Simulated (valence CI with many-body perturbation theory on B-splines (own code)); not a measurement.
Level structure of Rn³⁺

Level of theory: configuration interaction combined with many-body perturbation theory (CI+MBPT): five valence electrons over a frozen Dirac-Fock core [Xe] 4f14 5d10, radial functions for each j: 11 s, 11 p, 10 d, 8 f, 5 g, 2 h, with the one-electron correlation potential Σ1, the two-electron term Σ2, the three-electron term Σ3, Breit, model QED; selected CI, second order for the rest, scaled by the run's own slope (own B-spline code, finite nucleus).

No measured levels were compared; by estimate levels hold to about 250 cm⁻¹ or 0.2 % of their energy and the worst to 1 %, as in measured heavy ions of charge 2 to 7; those with d or f electrons hold less well. Among the levels kept, up to 2600 cm⁻¹ of a level comes from second order outside the variational space, and about a tenth of that is noise between levels of different J, which matters for small intervals.

Levels 136 to 177 of 177, with energies above the lowest level, (6s^2 6p1/2^2 6p3/2) J=3/2. "Leading %" is the weight of the configuration and term that name the level; weights of strongly mixed levels are sums over their largest components and can fall short. In the jj column 3d3/2^4 stands for four electrons in 3d with j = 3/2. Lifetimes count E1, E2, E3, M1 and M2 decay at the calculated energies, and are blank where another channel may lead or the interval is too uncertain; long ones can be off by a factor of two.

```csv
No.,Configuration,Term,J,E (cm⁻¹),Leading %,Second component,Lifetime,g,Leading jj
136,6s2 6p2 9p,2P°,3/2,249964,24,20 % 6s2 6p2 9p 4D°,3.37 ns,1.327,6s^2 6p1/2^2 9p3/2 (87 %)
137,6s2 6p2 7p,2P°,1/2,250189,62,6 % 6s2 6p2 8p 4D°,1.58 ns,0.788,6s^2 6p3/2^2 7p1/2 (65 %)
138,6s2 6p2 7d,2P,1/2,250570,63,23 % 6s2 6p2 7d 2S,294 ps,1.009,6s^2 6p1/2 6p3/2 7d5/2 (89 %)
139,6s2 6p2 8p,4P°,1/2,251001,34,24 % 6s2 6p2 8p 4D°,3.24 ns,1.576,6s^2 6p1/2 6p3/2 8p1/2 (80 %)
140,6s2 6p2 6f,4G°,5/2,251247,41,28 % 6s2 6p2 6f 2D°,660 ps,0.938,6s^2 6p1/2 6p3/2 6f5/2 (90 %)
141,6s 6p3 6d,6D°,9/2,251294,58,21 % 6s 6p3 6d 4F°,989 ps,1.443,6s 6p1/2^2 6p3/2 6d5/2 (64 %)
142,6s2 6p2 8p,4D°,3/2,251901,51,14 % 6s2 6p2 8p 2D°,3.63 ns,1.201,6s^2 6p1/2 6p3/2 8p1/2 (82 %)
143,6s2 6p2 6f,4G°,7/2,251936,40,39 % 6s2 6p2 6f 4D°,660 ps,1.180,6s^2 6p1/2 6p3/2 6f7/2 (63 %)
144,6s2 6p2 6f,4F°,3/2,252387,54,18 % 6s2 6p2 6f 4D°,689 ps,0.695,6s^2 6p1/2 6p3/2 6f5/2 (88 %)
145,6s2 6p2 6f,2G°,7/2,252430,54,18 % 6s2 6p2 6f 4G°,649 ps,0.993,6s^2 6p1/2 6p3/2 6f5/2 (65 %)
146,6s2 6p2 6f,4G°,9/2,252472,45,27 % 6s2 6p2 6f 4F°,920 ps,1.241,6s^2 6p1/2 6p3/2 6f7/2 (84 %)
147,6s2 6p2 6f,4D°,5/2,253862,25,17 % 6s2 6p2 6f 2D°,786 ps,1.142,6s^2 6p1/2 6p3/2 6f7/2 (74 %)
148,6s2 6p2 8p,4D°,5/2,254937,33,21 % 6s2 6p2 8p 4P°,1.75 ns,1.505,6s^2 6p1/2 6p3/2 8p3/2 (63 %)
149,6s2 6p2 8p,2D°,3/2,255646,34,30 % 6s2 6p2 8p 4S°,1.39 ns,1.315,6s^2 6p1/2 6p3/2 8p3/2 (70 %)
150,6s 6p3 6d,4D°,3/2,255960,16,11 % 6s 6p3 6d 4F°,1.16 ns,1.085,6s 6p1/2^2 6p3/2 6d5/2 (43 %)
151,6s2 6p2 8p,4D°,5/2,256176,34,27 % 6s2 6p2 8p 2F°,2.05 ns,1.241,6s^2 6p1/2 6p3/2 8p1/2 (71 %)
152,6s2 6p2 8p,4P°,1/2,256470,38,31 % 6s2 6p2 8p 2P°,2.40 ns,1.575,6s^2 6p1/2 6p3/2 8p3/2 (86 %)
153,6s2 6p2 6g,2G,9/2,256665,28,20 % 6s2 6p2 6g 4F,1.31 ns,1.112,6s^2 6p1/2^2 6g9/2 (95 %)
154,6s2 6p2 6g,2G,7/2,256706,32,31 % 6s2 6p2 6g 4H,1.23 ns,0.889,6s^2 6p1/2^2 6g7/2 (95 %)
155,6s2 6p2 6f,2G°,9/2,256756,26,17 % 6s2 6p2 6f 2H°,711 ps,1.083,6s^2 6p1/2 6p3/2 6f5/2 (48 %)
156,6s2 6p2 7p,2P°,3/2,257046,32,11 % 6s2 6p2 6f 2P°,1.12 ns,1.262,6s^2 6p3/2^2 7p3/2 (42 %)
157,6s2 6p2 6h,2H°,11/2,257067,17,17 % 6s2 6p2 6h 4G°,1.42 ns,1.110,6s^2 6p1/2^2 6h11/2 (75 %)
158,6s2 6p2 6f,2G°,7/2,257116,38,24 % 6s2 6p2 6f 2F°,687 ps,1.067,6s^2 6p1/2 6p3/2 6f5/2 (86 %)
159,6s2 6p2 6f,2F°,5/2,257253,26,19 % 6s2 6p2 6f 4F°,641 ps,1.114,6s^2 6p1/2 6p3/2 6f5/2 (62 %)
160,6s2 6p2 6h,4I°,9/2,257317,21,16 % 6s2 6p2 6f 2G°,1.31 ns,0.989,6s^2 6p1/2^2 6h9/2 (68 %)
161,6s 6p3 7s,6S°,5/2,257620,32,17 % 6s2 6p2 8p 2D°,697 ps,1.529,6s 6p1/2^2 6p3/2 7s (40 %)
162,6s2 6p2 6f,2F°,7/2,257875,64,11 % 6s2 6p2 6f 2G°,696 ps,1.123,6s^2 6p1/2 6p3/2 6f7/2 (86 %)
163,6s2 6p2 8p,2D°,3/2,258096,18,18 % 6s2 6p2 8p 4P°,1.65 ns,1.263,6s^2 6p1/2 6p3/2 8p1/2 (56 %)
164,6s2 6p2 6f,2H°,11/2,258113,40,34 % 6s2 6p2 6f 4G°,749 ps,1.156,6s^2 6p1/2 6p3/2 6f7/2 (73 %)
165,6s2 6p2 6f,2G°,9/2,258336,43,35 % 6s2 6p2 6f 2H°,780 ps,1.026,6s^2 6p1/2 6p3/2 6f5/2 (43 %)
166,6s2 6p2 6f,2F°,5/2,258572,44,9 % 6s 6p3 6d 4D°,527 ps,1.100,6s^2 6p1/2 6p3/2 6f7/2 (30 %)
167,6s2 6p2 6f,2D°,5/2,259105,30,15 % 6s2 6p2 6f 2F°,975 ps,1.213,6s^2 6p1/2 6p3/2 6f7/2 (55 %)
168,6s2 6p2 6f,4D°,1/2,259189,41,40 % 6s2 6p2 6f 2P°,863 ps,0.435,6s^2 6p1/2 6p3/2 6f5/2 (78 %)
169,6s2 6p2 6f,2D°,3/2,259286,48,10 % 6s2 6p2 6f 4F°,1.11 ns,0.915,6s^2 6p1/2 6p3/2 6f5/2 (48 %)
170,6s2 6p2 6f,2P°,3/2,259703,22,16 % 6s2 6p2 6f 2D°,890 ps,1.150,6s^2 6p1/2 6p3/2 6f7/2 (46 %)
171,6s2 6p2 7p,2P°,3/2,260772,15,10 % 6s2 6p2 8p 2D°,627 ps,1.244,6s^2 6p1/2 6p3/2 8p3/2 (31 %)
172,6s2 6p2 8p,2F°,7/2,260814,49,40 % 6s2 6p2 8p 4D°,2.52 ns,1.266,6s^2 6p1/2 6p3/2 8p3/2 (88 %)
173,6s2 6p2 10s,4P,1/2,260833,50,25 % 6s2 6p2 10s 2P,897 ps,2.006,6s^2 6p1/2^2 10s (95 %)
174,6s2 6p2 9d,4F,3/2,261103,35,22 % 6s2 6p2 9d 2D,2.09 ns,0.797,6s^2 6p1/2^2 9d3/2 (94 %)
175,6s2 6p2 9d,2D,5/2,261729,27,19 % 6s2 6p2 9d 4D,1.70 ns,1.201,6s^2 6p1/2^2 9d5/2 (94 %)
176,6s2 6p2 8p,2D°,5/2,262006,53,19 % 6s2 6p2 8p 4P°,2.31 ns,1.240,6s^2 6p1/2 6p3/2 8p3/2 (86 %)
177,6s2 6p2 8p,2P°,3/2,262440,16,9 % 6s 6p3 7s 4S°,728 ps,1.313,6s^2 6p1/2 6p3/2 8p3/2 (34 %)
```

Where two levels of one J and parity lie close, their mixing, g and order are uncertain.

Run time: the calculation behind this took 11 min of wall time on one thread of Intel Xeon at 2.3 GHz. The host was shared with other jobs.
